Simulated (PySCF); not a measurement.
**Computed structure and properties of [RaH3(H2O)]−**

System: [RaH3(H2O)]− (singlet); start: template (Cs). Method: PySCF 2.14.0, RKS PBE0, Ra CRENBL with ECP78, H def2-SVP, O def2-SVP; non-relativistic Hamiltonian with scalar-relativistic core potentials where named; density fitting; no spin-orbit coupling.

Input of the relaxation:

```python
mol = gto.M(atom='''
Ra     0.11584    -0.11584     0.11584
H      1.59964     1.36796     1.59964
H     -1.36796    -1.59964     1.59964
H      1.59964    -1.59964    -1.36796
O     -1.51806     1.51806    -1.51806
H     -1.85866     2.40316    -1.31426
H     -1.85866     1.31426    -2.40316''',
    basis={'Ra': 'CRENBL', 'H': 'def2-SVP', 'O': 'def2-SVP'},
    ecp={'Ra': 'CRENBL'},
    charge=-1, spin=0)
mf = dft.RKS(mol, xc='PBE0')
mf.grids.atom_grid = (50, 194)
mf = mf.density_fit()  # fitting sets: Ra AutoAux, H def2-universal-JKFIT, O def2-universal-JKFIT
mf.conv_tol = 1e-08; mf.max_cycle = 55
mf.kernel(dm0)  # dm0: converged density of the start geometry
# quasi-Newton relaxation in Cartesian coordinates to a largest gradient under 0.00045 Eh/bohr, steps kept in the point group
```

Run from Python with OMP_NUM_THREADS=2; the lines above give its settings. Where DIIS fails, smearing, a level shift and second-order steps follow.
It took 58 s on 2 threads of Intel(R) Xeon(R) Platinum 8488C (Sapphire Rapids), on a shared host, from the converged density of the start.

Course of the relaxation:

```csv
step,energy above end (eV),largest force component within the symmetry (eV/Å)
0,0.6437,0.390
1,0.5995,0.300
2,0.5243,0.135
3,0.4993,0.077
4,0.4931,0.094
5,0.4837,0.134
6,0.4668,0.160
7,0.4608,0.442
27,0.0017,0.044
28,0.0005,0.060
29,0.0002,0.020
30,0.0001,0.024
31,0.0000,0.008
32,0.0000,0.002
```
(The steps between are left out.)

Relaxed geometry (Cs):

```xyz
7

Ra   -0.2218   -0.4081    0.4081
H     0.3500    2.0936    0.6733
H    -1.3497   -2.0611    2.0611
H     0.3500   -0.6733   -2.0936
O    -1.2079    1.4504   -1.4504
H    -0.6044    1.9979   -0.8889
H    -0.6044    0.8889   -1.9979
```

```json
{"contact": "Ra1–H2 (H)", "Å": "2.580"}
{"contact": "Ra1–H3 (H)", "Å": "2.596"}
{"contact": "Ra1–H4 (H)", "Å": "2.580"}
{"contact": "Ra1–H6 (H2O)", "Å": "2.760"}
```

On the finer grid (75, 302):

The HOMO is -1.24 eV, the LUMO is 2.44 eV and the dipole about the centre of mass is 2.37 D. The set of Mulliken populations of Ra1 outside the core potential is s 2.52, p 6.50, d 0.65 and the D3(BJ) dispersion energy (not in the energies) is -0.078 eV.

```json
{"atom": "Ra1", "Mulliken (e)": "0.34", "Löwdin (e)": "0.09", "spin (e)": "0.00"}
{"atom": "H2", "Mulliken (e)": "-0.48", "Löwdin (e)": "-0.36", "spin (e)": "0.00"}
{"atom": "H3", "Mulliken (e)": "-0.42", "Löwdin (e)": "-0.35", "spin (e)": "0.00"}
{"atom": "H4", "Mulliken (e)": "-0.48", "Löwdin (e)": "-0.36", "spin (e)": "0.00"}
{"atom": "O5", "Mulliken (e)": "-0.35", "Löwdin (e)": "-0.14", "spin (e)": "0.00"}
{"atom": "H6", "Mulliken (e)": "0.19", "Löwdin (e)": "0.06", "spin (e)": "0.00"}
{"atom": "H7", "Mulliken (e)": "0.19", "Löwdin (e)": "0.06", "spin (e)": "0.00"}
```

On the grid (50, 194), as all that follows. Harmonic modes: a minimum; lowest 137 cm⁻¹ (negative: unstable), highest 3424 cm⁻¹, zero-point energy 0.938 eV.

Taking off one H (charge -1, singlet; the rest: singlet) in vacuum, both parts rigid, costs 4.08 eV; the small basis without counterpoise inflates it.

Rigid scan of H along the line from its metal:

distance to H2 (Å), energy (eV) and a bar:
```
     2.28      0.170 ####
     2.38      0.069 ##
     2.48      0.016 
     2.58      0.000 
     2.68      0.013 
     2.78      0.049 #
     2.98      0.168 ####
     3.28      0.413 ##########
     3.68      0.778 ###################
     4.18      1.216 ##############################
```

Taking off one H2O (charge 0, singlet; the rest: singlet) in vacuum, both parts rigid, costs 1.13 eV; the small basis without counterpoise inflates it.

Rigid scan of H2O along the line from its metal:

(distance to O5 (Å), energy (eV)): (2.51, 0.251), (2.61, 0.095), (2.71, 0.020), (2.81, 0.000), (2.91, 0.016), (3.01, 0.055), (3.21, 0.169), (3.51, 0.351), (3.91, 0.548), (4.41, 0.719)

One start shape was tried, so this needn't be the lowest isomer.
